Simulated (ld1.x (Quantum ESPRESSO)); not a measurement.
Pseudopotential generation for K: ultrasoft, PBE, fully relativistic.

ld1.x (Quantum ESPRESSO) 7.5 input, shortened:

```
&input
   title='K', zed=19., rel=2, dft='PBE', iswitch=3,
   config='[Ar] 3d0 4s0 4p1 4f-2', rel_dist='average'
 /
 &inputp
   pseudotype=3, tm=.true., lloc=-1, rcloc=3.65,
   nlcc=.false.
 /
8
3S  1  0   2.00   0.00  1.95  2.20  0.0
4S  2  0   0.00   0.00  1.95  2.20  0.0
3P  2  1   6.00   0.00  1.95  2.55  0.0
4P  3  1   1.00   0.00  1.95  2.55  0.0
3D  3  2   0.00   0.00  3.30  4.50  0.0
3D  3  2   0.00   0.75  3.30  4.50  0.0
4F  4  3  -2.00   0.05  3.45  3.80  0.0
4F  4  3  -2.00   1.40  3.45  3.80  0.0
 &test
   configts(1)='3s2 3p6 3d0 4s0 4p1'
 /
```

Open shells are filled in proportion to 2j + 1 (rel_dist='average').

All-electron outer shells of the reference configuration (PBE, scalar-relativistic, ld1.x):

| shell | level (eV) | outermost node (bohr) | outermost maximum (bohr) |
| --- | --- | --- | --- |
| 2s | -354.90 | 0.11 | 0.32 |
| 2p | -281.61 | – | 0.26 |
| 3s | -36.82 | 0.48 | 1.08 |
| 3p | -20.27 | 0.45 | 1.15 |
| 4s | -2.99 | 1.58 | 3.98 |
| 4p | -1.39 | 1.86 | 5.86 |
| 3d | -0.46 | – | 6.40 |

Problem. Does the generator finish with these settings?

Solution. No. ld1.x (Quantum ESPRESSO) 7.5 stopped with "chargeps: negative rho": the pseudo-density turned negative during the self-consistent test, most likely because a state had been found with a wrong node count and its wave set to zero before. Before that it printed "Warning: n=1, l=0 expected 0 nodes, found 1".

Run time: the calculation behind this lasted 1.1 s of wall time on one thread (processor not recorded).
